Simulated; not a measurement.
The numbers below are computed, except where a source is named.
Problem. The mean radii <r> (bohr) of the occupied orbitals of an atom or ion are listed with their occupations. Level of theory: Dirac Kohn-Sham, relativistic LDA (MacDonald-Vosko exchange, VWN5 correlation), spin-unpolarised, spherical densities, finite nucleus; Fermi nuclear charge, rms radius of each element as measured or else 0.836 A^(1/3) + 0.57 fm (a radial shooting solver on a logarithmic mesh with Libxc functionals).

orbital  occ.      <r>
1s1/2       2  0.01247
2s1/2       2  0.05143
2p1/2       2  0.04124
2p3/2       4  0.05225
3s1/2       2   0.1342
3p1/2       2   0.1255
3p3/2       4   0.1452
3d3/2       4   0.1246
3d5/2       6   0.1303
4s1/2       2   0.2898
4p1/2       2   0.2868
4p3/2       4   0.3249
4d3/2       4   0.3188
4d5/2       6   0.3298
4f5/2       6   0.3133
4f7/2       8   0.3186
5s1/2       2   0.5914
5p1/2       2   0.6099
5p3/2       4   0.6904
5d3/2       4   0.7575
5d5/2       6   0.7852
6s1/2       2    1.295
6p1/2       2    1.432
6p3/2       4    1.671
5f5/2       6    1.113
5f7/2       3    1.145

Name the element and its charge.

Solution. Z = 98, californium, charge +3: Cf3+ in [Rn] 5f(5/2: 6, 7/2: 3). The 1s radius gives Z: for a bare nucleus <r> = (2 gamma + 1)/(2Z) with gamma = sqrt(1 - (Z/c)^2), 0.01223 bohr for Z = 98, and screening makes it slightly larger (0.01247 here). The occupations add up to 95, and the charge is Z minus that.

The run behind this took 0.57 s of wall time on one thread (processor not recorded).
